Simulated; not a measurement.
`CS[SiH2][SiH2]S` + HCl → `S[SiH2]Cl` + `CS[SiH3]`  (cleavage of the Si–Si bond)

Isolated molecules relaxed with PBE0-D4/def2-TZVP; ΔE leaves out vibrations. CCSD(T)/CBS is the MP2 limit (def2-TZVPP, def2-QZVPP) plus CCSD(T) − MP2 in def2-TZVPP, frozen cores. This one scheme is used for every species. DFT in def2-TZVPP. One conformer a species, not always the lowest.

| level | ΔE (kJ/mol) |
| --- | --- |
| PBE-D4 | -72.0 |
| r2SCAN-D4 | -88.1 |
| ωB97X-V | -92.5 |
| B2PLYP | -100.4 |
| PBE | -81.7 |
| MP2/def2-QZVPP | -96.0 |
| HF/CBS(def2) | -127.1 |
| MP2/CBS(def2) | -95.9 |

(1) What does CCSD(T)/CBS give? (Estimate.)

Largest T1 diagnostic among the species: 0.012.

Answers

(1) The program gave: -89.6 kJ/mol. The listed levels differ from it by 17.6, 1.5, -2.9, -10.8, 7.9, -6.4, -37.5, -6.3 kJ/mol.

From PBE to PBE0 (25 % exact exchange), in def2-TZVPP and without D4, ΔE moves by −5.8 kJ/mol. In def2-TZVPP, CCSD(T) changes the Hartree–Fock value by +36.8 kJ/mol (the triples alone add +5.3 kJ/mol) and MP2 changes it by +30.5 kJ/mol.

CCSD(T)/CBS has its own doubt, a few kJ/mol and more with outer-core shells, so smaller differences from it don't rank the levels.

Wall times of runs on species here (2 to 9 atoms): CCSD(T)/def2-QZVPP single point, 0.95 s on 2 threads; PBE0-D4/def2-TZVP vibrational analysis (3 runs), 1.5 to 44 s each on 2 to 4 threads. The processor was Arm Neoverse V2 (where recorded). Some hosts were shared, so the times are rough. The program was a development build.
